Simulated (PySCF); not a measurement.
PySCF input (M06-2X/def2-TZVPD):

```python
from pyscf import gto, scf, dft

mol = gto.M(
    atom='''
    In   -0.00000000   -0.00000000   -0.31203525
    F     0.00000000    0.00000000    1.69885860
    ''',
    basis='def2-tzvpd',
    ecp='def2-tzvp',
    charge=-1,
    spin=1,
    symmetry='C2v',
    verbose=4,
)

mf = dft.UKS(mol, xc='m062x').density_fit(auxbasis='def2-universal-jkfit')
mf.grids.level = 4
mf.conv_tol = 1e-9
mf.max_cycle = 100
mf.max_memory = 1500
mf.kernel()
if not mf.converged:
    mf = mf.newton()
    mf.kernel(mf.make_rdm1())
mf.analyze()
```

End of the output:

```
Extra cycle  E= -289.983679635354  delta_E= -9.15e-12  |g|= 2.57e-06  |ddm|= 8.82e-06
converged SCF energy = -289.983679635354  <S^2> = 0.75636207  2S+1 = 2.006352
**** SCF Summaries ****
Total Energy =                        -289.983679635353951
Nuclear Repulsion Energy =              49.736336338131423
One-electron Energy =                 -580.746853819525313
Two-electron Energy =                  241.026837846039967
Two-electron Coulomb Energy =          268.315004757225154
DFT Exchange-Correlation Energy =      -27.288166911185186
HOMO-LUMO gap [eV] =                     1.373235869751681
Wave-function symmetry = B1
alpha occupancy for each irrep:     A1   A2   B1   B2
                                     8    1    4    3
beta  occupancy for each irrep:     A1   A2   B1   B2
                                     8    1    3    3
**** MO energy ****
alpha MO #1 (A1 #1), energy= -24.9573497429596 occ= 1
alpha MO #2 (A1 #2), energy= -4.66440200926923 occ= 1
alpha MO #3 (B2 #1), energy= -3.04388527739732 occ= 1
alpha MO #4 (B1 #1), energy= -3.03855759407687 occ= 1
alpha MO #5 (A1 #3), energy= -3.03620981249504 occ= 1
alpha MO #6 (A1 #4), energy= -1.02504599886097 occ= 1
alpha MO #7 (A1 #5), energy= -0.662886492691841 occ= 1
alpha MO #8 (A2 #1), energy= -0.660954598180655 occ= 1
alpha MO #9 (B2 #2), energy= -0.660530524834857 occ= 1
alpha MO #10 (B1 #2), energy= -0.655020212876372 occ= 1
alpha MO #11 (A1 #6), energy= -0.655017539849063 occ= 1
alpha MO #12 (A1 #7), energy= -0.286700245652078 occ= 1
alpha MO #13 (B1 #3), energy= -0.248707739569906 occ= 1
alpha MO #14 (B2 #3), energy= -0.244374875415887 occ= 1
alpha MO #15 (A1 #8), energy= -0.121633955489784 occ= 1
alpha MO #16 (B1 #4), energy= 0.0337496391193572 occ= 1
alpha MO #17 (B2 #4), energy= 0.128676606170905 occ= 0
alpha MO #18 (A1 #9), energy= 0.148694101945143 occ= 0
alpha MO #19 (A1 #10), energy= 0.160719302454755 occ= 0
alpha MO #20 (A1 #11), energy= 0.191244006076311 occ= 0
alpha MO #21 (A2 #2), energy= 0.196370014897898 occ= 0
alpha MO #22 (B2 #5), energy= 0.19676030097867 occ= 0
alpha MO #23 (A1 #12), energy= 0.198321783353705 occ= 0
alpha MO #24 (B1 #5), energy= 0.202966846529207 occ= 0
alpha MO #25 (B1 #6), energy= 0.240043016016817 occ= 0
alpha MO #26 (B2 #6), energy= 0.250811306636452 occ= 0
alpha MO #27 (A1 #13), energy= 0.273928563973129 occ= 0
alpha MO #28 (A1 #14), energy= 0.326761100939699 occ= 0
alpha MO #29 (B2 #7), energy= 0.343586004299854 occ= 0
alpha MO #30 (B1 #7), energy= 0.35743661243862 occ= 0
alpha MO #31 (A1 #15), energy= 0.414984879055392 occ= 0
alpha MO #32 (A2 #3), energy= 0.416226883366966 occ= 0
alpha MO #33 (B2 #8), energy= 0.435660709367539 occ= 0
alpha MO #34 (B1 #8), energy= 0.437012219815279 occ= 0
alpha MO #35 (A1 #16), energy= 0.44855945338219 occ= 0
alpha MO #36 (A1 #17), energy= 0.47276408999046 occ= 0
alpha MO #37 (A1 #18), energy= 0.546830085947757 occ= 0
alpha MO #38 (A2 #4), energy= 0.703970270476278 occ= 0
alpha MO #39 (A1 #19), energy= 0.704569452979378 occ= 0
alpha MO #40 (B2 #9), energy= 0.72817248334569 occ= 0
alpha MO #41 (B1 #9), energy= 0.731619517562702 occ= 0
alpha MO #42 (A1 #20), energy= 0.77609548038231 occ= 0
alpha MO #43 (B2 #10), energy= 0.847611371222273 occ= 0
alpha MO #44 (B1 #10), energy= 0.847747223404427 occ= 0
alpha MO #45 (B2 #11), energy= 0.901312293573195 occ= 0
alpha MO #46 (A1 #21), energy= 0.903100606873878 occ= 0
alpha MO #47 (B1 #11), energy= 0.91042709803251 occ= 0
alpha MO #48 (B2 #12), energy= 0.98786342911607 occ= 0
alpha MO #49 (B1 #12), energy= 0.988693118031618 occ= 0
alpha MO #50 (A1 #22), energy= 1.00361086190908 occ= 0
alpha MO #51 (A2 #5), energy= 1.00807917960408 occ= 0
alpha MO #52 (A1 #23), energy= 1.15317006384723 occ= 0
alpha MO #53 (B1 #13), energy= 1.17809006245151 occ= 0
alpha MO #54 (B2 #13), energy= 1.18354624423584 occ= 0
alpha MO #55 (A1 #24), energy= 1.25353490192608 occ= 0
alpha MO #56 (A2 #6), energy= 1.26482474822006 occ= 0
alpha MO #57 (A1 #25), energy= 1.30375457556098 occ= 0
alpha MO #58 (A1 #26), energy= 1.34975867556268 occ= 0
alpha MO #59 (B2 #14), energy= 1.39626416612223 occ= 0
alpha MO #60 (B1 #14), energy= 1.39629342373981 occ= 0
alpha MO #61 (A1 #27), energy= 1.64852353241835 occ= 0
alpha MO #62 (B1 #15), energy= 2.40999313095115 occ= 0
alpha MO #63 (B2 #15), energy= 2.41118377189861 occ= 0
alpha MO #64 (A2 #7), energy= 2.44086052037747 occ= 0
alpha MO #65 (A1 #28), energy= 2.44171715734583 occ= 0
alpha MO #66 (A1 #29), energy= 2.48537925733426 occ= 0
alpha MO #67 (B2 #16), energy= 2.52202077244426 occ= 0
alpha MO #68 (B1 #16), energy= 2.52987165373373 occ= 0
alpha MO #69 (A2 #8), energy= 2.5450364771927 occ= 0
alpha MO #70 (A1 #30), energy= 2.5450772954291 occ= 0
alpha MO #71 (B2 #17), energy= 2.60235095389763 occ= 0
alpha MO #72 (B1 #17), energy= 2.6042452435672 occ= 0
alpha MO #73 (A1 #31), energy= 2.77851077354998 occ= 0
alpha MO #74 (A1 #32), energy= 3.25685442215311 occ= 0
alpha MO #75 (B2 #18), energy= 3.68792173909113 occ= 0
alpha MO #76 (B1 #18), energy= 3.6886908430782 occ= 0
alpha MO #77 (A1 #33), energy= 3.92684742344487 occ= 0
alpha MO #78 (A1 #34), energy= 4.31866630616653 occ= 0
alpha MO #79 (A1 #35), energy= 7.19163291079924 occ= 0
alpha MO #80 (A2 #9), energy= 7.19184473581351 occ= 0
alpha MO #81 (B2 #19), energy= 7.19503370083107 occ= 0
alpha MO #82 (B1 #19), energy= 7.19504412788063 occ= 0
alpha MO #83 (B2 #20), energy= 7.2298937858337 occ= 0
alpha MO #84 (B1 #20), energy= 7.23125894583328 occ= 0
alpha MO #85 (A1 #36), energy= 7.30271481191254 occ= 0
alpha MO #86 (A1 #37), energy= 8.72601436439426 occ= 0
alpha MO #87 (A2 #10), energy= 8.72604010325162 occ= 0
alpha MO #88 (B2 #21), energy= 8.76344350134561 occ= 0
alpha MO #89 (B1 #21), energy= 8.76428414023318 occ= 0
alpha MO #90 (A1 #38), energy= 8.93758852975831 occ= 0
alpha MO #91 (A1 #39), energy= 37.9065553292323 occ= 0
alpha MO #92 (B2 #22), energy= 38.9374716544217 occ= 0
alpha MO #93 (B1 #22), energy= 38.9388473474351 occ= 0
alpha MO #94 (A1 #40), energy= 39.2991531273643 occ= 0
alpha MO #95 (A1 #41), energy= 57.3862161201907 occ= 0
alpha MO #96 (A1 #42), energy= 124.934899010363 occ= 0
beta  MO #1 (A1 #1), energy= -24.9561887452613 occ= 1
beta  MO #2 (A1 #2), energy= -4.66401905591227 occ= 1
beta  MO #3 (B2 #1), energy= -3.04421604922939 occ= 1
beta  MO #4 (B1 #1), energy= -3.03686158237399 occ= 1
beta  MO #5 (A1 #3), energy= -3.03636948800257 occ= 1
beta  MO #6 (A1 #4), energy= -1.02213317084981 occ= 1
[...]
```

This state (charge -1, doublet) is run at the relaxed geometry of the species with charge 0 and multiplicity 1.
